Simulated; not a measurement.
Values are calculated unless marked as measured or tabulated.
Mt I, configuration [Rn] 5f14 6d6 7s2 6f1 (a chosen configuration; the ground configuration is not known). Level of theory: Dirac Kohn-Sham, BP86, spin-unpolarised, spherical densities, finite nucleus; open shells fill j = l - 1/2 first; Fermi nuclear charge, rms radius 6.02 fm (estimated from 0.836 A^(1/3) + 0.57 fm) (a radial shooting solver on a logarithmic mesh with Libxc functionals).

Unscreened Slater integrals over Kohn-Sham orbitals (hartree). Large and small components are both included.

F0(6f5/2,6f5/2): 0.053621
F2(6f5/2,6f5/2): 0.033086
F4(6f5/2,6f5/2): 0.023175
F0(6f5/2,6d5/2): 0.063567
F2(6f5/2,6d5/2): 0.0015181
F4(6f5/2,6d5/2): 0.00011831
G1(6f5/2,6d5/2): 4.6748e-05
G3(6f5/2,6d5/2): 2.6624e-05
G5(6f5/2,6d5/2): 1.8197e-05
F0(6f5/2,7s1/2): 0.063563
G3(6f5/2,7s1/2): 5.9126e-05
F0(6f5/2,6d3/2): 0.063568
F2(6f5/2,6d3/2): 0.0013111
G1(6f5/2,6d3/2): 3.3692e-05
G3(6f5/2,6d3/2): 1.9367e-05
F0(6d5/2,6d5/2): 0.46451
F2(6d5/2,6d5/2): 0.24414
F4(6d5/2,6d5/2): 0.16202
F0(6d5/2,7s1/2): 0.39377
G2(6d5/2,7s1/2): 0.15149
F0(6d5/2,6d3/2): 0.48081
F2(6d5/2,6d3/2): 0.25222
G2(6d5/2,6d3/2): 0.25096
G4(6d5/2,6d3/2): 0.16690
F0(7s1/2,7s1/2): 0.35566
F0(7s1/2,6d3/2): 0.40216
G2(7s1/2,6d3/2): 0.13635
F0(6d3/2,6d3/2): 0.49921
F2(6d3/2,6d3/2): 0.26337

Time and hardware: the calculation behind this needed 0.77 s of wall time on one thread (processor not recorded).
